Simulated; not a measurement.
Reaction (redistribution): `Cl[BH][ZnH]` + `CB(C)Cl` → `C[B](C)[ZnH]` + `ClBCl`

Gas-phase electronic energies from the program, PBE0-D4/def2-TZVP geometries. CCSD(T)/CBS is the MP2 limit (def2-TZVPP, def2-QZVPP) plus CCSD(T) − MP2 in def2-TZVPP, frozen cores. This one scheme is used for every species. Functionals use def2-TZVPP. Scalar relativity is left out up to krypton.

| level | ΔE (kJ/mol) |
| --- | --- |
| PBE-D4 | 20.9 |
| r2SCAN-D4 | 24.7 |
| CAM-B3LYP-D4 | 27.0 |
| revPBE | 21.7 |
| HF/def2-SVP | 34.3 |
| SCS-MP2/def2-TZVPP | 26.7 |
| CCSD/def2-TZVPP | 28.6 |
| CCSD/CBS(def2) | 29.5 |

**Question.** What does CCSD(T)/CBS give? (Best estimate.)

**Answer.** The calculation gave: +27.9 kJ/mol. The listed levels differ from it by -7.0, -3.2, -0.9, -6.2, 6.4, -1.2, 0.7, 1.6 kJ/mol.

Largest T1 diagnostic among the species: 0.015.

From PBE to PBE0 (25 % exact exchange), in def2-TZVPP and without D4, ΔE moves by +4.0 kJ/mol. Leaving LDA and LC-ωPBE aside and taking each functional with its dispersion term where it has one, the values, not all of them listed here, spread over 8.5 kJ/mol, from revPBE-D4 to BHLYP-D4. At CCSD(T), def2-SVP lies −5.3 kJ/mol from the extrapolated value and def2-TZVPP −0.9 kJ/mol.

CCSD(T)/CBS has its own doubt, a few kJ/mol, so smaller differences from it don't rank the levels.

Wall-clock times of runs on species here (4 to 11 atoms): CCSD(T)/def2-SVP single point (2 runs), 0.61 to 1.9 s each; PBE0-D4/def2-TZVP vibrational analysis (4 runs), 13 s to 2.2 min each. They ran on 2 to 4 threads of AMD EPYC 7R13 or Arm Neoverse V1 (where recorded). Some hosts were shared with other jobs. The program was a development build.
